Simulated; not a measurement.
Neutral bismuth, configuration [Xe] 4f14 5d9 6s2 6p3 6d1 (not the ground configuration).

Calculated with a radial shooting solver on a logarithmic mesh with Libxc functionals: scalar-relativistic Kohn-Sham, r2SCAN, spin-unpolarised, spherical densities, finite nucleus; meta-GGA in the generalised Kohn-Sham scheme; Fermi nuclear charge, rms radius 5.5211 fm.

Energy parts (hartree):
total: -21525.6088
kinetic: 24399.1162
electron-nucleus: -53760.9028
Hartree: 8230.7247
exchange-correlation: -394.5470

Orbitals (lengths in bohr, moments of r in powers of bohr; <r^-3> diverges for s and p1/2; r(90%) holds 90 % of the orbital's charge):
| orbital | occ. | eigenvalue (hartree) | r(90%) | <r> | <r^-3> |
|---|---|---|---|---|---|
| 1s | 2 | -3334.593 | 0.0290 | 0.01580 | - |
| 2s | 2 | -600.6328 | 0.103 | 0.06648 | - |
| 2p | 6 | -513.9042 | 0.0989 | 0.06055 | 31040 |
| 3s | 2 | -145.7498 | 0.252 | 0.1715 | - |
| 3p | 6 | -120.8661 | 0.260 | 0.1736 | 7253 |
| 3d | 10 | -95.78436 | 0.244 | 0.1575 | 870.9 |
| 4s | 2 | -34.03593 | 0.540 | 0.3770 | - |
| 4p | 6 | -25.84816 | 0.582 | 0.4022 | 1792 |
| 4d | 10 | -16.43019 | 0.628 | 0.4223 | 191.3 |
| 4f | 14 | -6.07907 | 0.697 | 0.4408 | 39.31 |
| 5s | 2 | -6.29594 | 1.18 | 0.8315 | - |
| 5p | 6 | -3.98610 | 1.36 | 0.9442 | 343.5 |
| 5d | 9 | -1.36168 | 1.80 | 1.205 | 25.46 |
| 6s | 2 | -0.77777 | 3.01 | 2.076 | - |
| 6p | 3 | -0.34353 | 3.96 | 2.683 | 36.08 |
| 6d | 1 | -0.02247 | 13.9 | 8.663 | 0.2703 |

The highest occupied level is 6d at -0.612 eV. The density falls to 0.001 e/bohr^3 at r = 4.63 bohr. Summed over all electrons, <r^2> = 154.6 bohr^2, which gives a Langevin (diamagnetic) susceptibility term of -122 x 10^-6 cm^3/mol.

Run on one thread of a shared host, so times are rough (Arm Neoverse N1): 0.2 s of CPU time, 0.2 s wall, 12 iterations on 2440 mesh points.
